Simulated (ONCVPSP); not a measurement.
**Building the ONCV potential for berkelium (Bk) (PBE, scalar-relativistic).**

berkelium (Bk), optimised norm-conserving Vanderbilt (ONCV), made with ONCVPSP 4.0.1 (PBE, scalar-relativistic). Core [Xe] 4f14 5d10, reference 5f9 6s2 6p6 7s2. Waves: 6s+7s: rc 1.75 bohr, ncon 5, nbas 9, qcut 8.5 1/bohr, 3 projectors, debl 3.8 Ha; 6p: rc 1.70 bohr, ncon 3, nbas 6, qcut 5.6 1/bohr, 2 projectors, debl 0.6 Ha; d scattering state at 0.02 Ha: rc 1.40 bohr, ncon 4, nbas 7, qcut 7.3 1/bohr, 2 projectors, debl 1.8 Ha; 5f: rc 1.00 bohr, ncon 3, nbas 8, qcut 11.2 1/bohr, 2 projectors, debl 1.4 Ha. Local part: polynomial inside 0.90 bohr (lpopt 5, dvloc0 2 Ha). Core correction: Teter function, fcfact 5.5, rcfact 1.6.

All-electron outer shells of the reference configuration (PBE, scalar-relativistic, ld1.x):

```
shell  level (eV)  outermost node (bohr)  outermost maximum (bohr)
   6s      -54.46                   0.70                      1.21
   6p      -23.74                   0.80                      1.47
   7s       -3.94                   1.59                      3.32
   5f       -3.58                   0.39                      0.89
```

**Question.** Does this generation succeed?

**Answer.** No. ONCVPSP 4.0.1 stopped with "ERROR pspot: first pseudo wave function has node, program will stop": the optimised pseudo-wave of the first projector has a node, so the radial equation cannot be inverted for a potential. It happened in the s channel.

Timing: the ONCVPSP run behind this lasted 0.4 s of wall time on one thread (processor not recorded).
